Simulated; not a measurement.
Results of a calculation; reference values are marked as such.
Question: The mean radii <r> (bohr) of the occupied orbitals of an atom or ion are listed with their occupations. Level of theory: scalar-relativistic Kohn-Sham, LDA (Slater exchange, Perdew-Wang correlation), spin-polarised, spherical densities, finite nucleus; Fermi nuclear charge, rms radius of each element as measured or else 0.836 A^(1/3) + 0.57 fm (a radial shooting solver on a logarithmic mesh with Libxc functionals).

| orbital | occ. | <r> |
|---|---|---|
| 1s up | 1 | 0.01070 |
| 1s down | 1 | 0.01070 |
| 2s up | 1 | 0.04486 |
| 2s down | 1 | 0.04486 |
| 2p up | 3 | 0.04412 |
| 2p down | 3 | 0.04412 |
| 3s up | 1 | 0.1166 |
| 3s down | 1 | 0.1166 |
| 3p up | 3 | 0.1247 |
| 3p down | 3 | 0.1247 |
| 3d up | 5 | 0.1146 |
| 3d down | 5 | 0.1146 |
| 4s up | 1 | 0.2491 |
| 4s down | 1 | 0.2491 |
| 4p up | 3 | 0.2759 |
| 4p down | 3 | 0.2759 |
| 4d up | 5 | 0.2848 |
| 4d down | 5 | 0.2848 |
| 4f up | 7 | 0.2720 |
| 4f down | 7 | 0.2720 |
| 5s up | 1 | 0.4962 |
| 5s down | 1 | 0.4962 |
| 5p up | 3 | 0.5695 |
| 5p down | 3 | 0.5694 |
| 5d up | 5 | 0.6492 |
| 5d down | 5 | 0.6488 |
| 6s up | 1 | 1.052 |
| 6s down | 1 | 1.047 |
| 6p up | 3 | 1.320 |
| 6p down | 3 | 1.308 |
| 5f up | 7 | 0.8304 |
| 5f down | 7 | 0.8253 |
| 7s up | 1 | 2.494 |
| 6d up | 3 | 1.911 |
| 7p up | 1 | 3.284 |

Name the element and its charge. Open shells, if any, are filled with parallel spins first.

Answer: Z = 107, bohrium, charge +2: Bh2+ in [Rn] 5f14 6d3 7s1 7p1. The 1s radius gives Z: for a bare nucleus <r> = (2 gamma + 1)/(2Z) with gamma = sqrt(1 - (Z/c)^2), 0.01051 bohr for Z = 107, and screening makes it slightly larger (0.01070 here). The occupations add up to 105, and the charge is Z minus that.

Timing: the calculation behind this took 0.34 s of wall time on one thread (processor not recorded).
